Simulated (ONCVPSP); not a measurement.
# PBEsol ONCV dataset for Cm, scalar-relativistic all-electron reference.

```json
{
 "Element": "Cm (Z = 96)",
 "Generator": "ONCVPSP 4.0.1",
 "Type": "optimised norm-conserving Vanderbilt (ONCV)",
 "Functional": "PBEsol",
 "Relativity": "scalar-relativistic",
 "Frozen core": "[Xe] 4f14 5d10 6s2",
 "Valence charge": "16",
 "Reference configuration": "5f7 6p6 6d1 7s1.5 7p0.5",
 "Partial waves": "7s: rc 2.90 bohr, ncon 3, nbas 7, qcut 2.4 1/bohr, 2 projectors, debl 1 Ha; 6p+7p: rc 2.70 bohr, ncon 4, nbas 8, qcut 5.4 1/bohr, 2 projectors; 6d: rc 4.00 bohr, ncon 4, nbas 7, qcut 4.6 1/bohr, 2 projectors, debl 3.3 Ha; 5f: rc 1.65 bohr, ncon 4, nbas 8, qcut 12.3 1/bohr, 2 projectors, debl 1.4 Ha",
 "Local potential": "polynomial inside 1.45 bohr (lpopt 2, dvloc0 0 Ha)",
 "Core correction": "Teter function, fcfact 2.25, rcfact 1.45"
}
```

All-electron outer shells of the reference configuration (PBEsol, scalar-relativistic, ld1.x):

```json
{"shell": "5d", "level (eV)": "-121.79", "outermost node (bohr)": "0.40", "outermost maximum (bohr)": "0.73"}
{"shell": "6s", "level (eV)": "-56.93", "outermost node (bohr)": "0.72", "outermost maximum (bohr)": "1.23"}
{"shell": "6p", "level (eV)": "-26.79", "outermost node (bohr)": "0.82", "outermost maximum (bohr)": "1.49"}
{"shell": "5f", "level (eV)": "-7.62", "outermost node (bohr)": "0.40", "outermost maximum (bohr)": "0.91"}
{"shell": "7s", "level (eV)": "-5.07", "outermost node (bohr)": "1.60", "outermost maximum (bohr)": "3.19"}
{"shell": "6d", "level (eV)": "-2.65", "outermost node (bohr)": "0.98", "outermost maximum (bohr)": "2.22"}
{"shell": "7p", "level (eV)": "-1.47", "outermost node (bohr)": "2.05", "outermost maximum (bohr)": "4.70"}
```

Q: Does this generation succeed?

A: No. ONCVPSP 4.0.1 stopped with "ERROR pspot: first pseudo wave function has node, program will stop": the optimised pseudo-wave of the first projector has a node, so the radial equation cannot be inverted for a potential. It happened in the s channel.

Run time: the ONCVPSP run behind this lasted 0.6 s of wall time on one thread (processor not recorded).
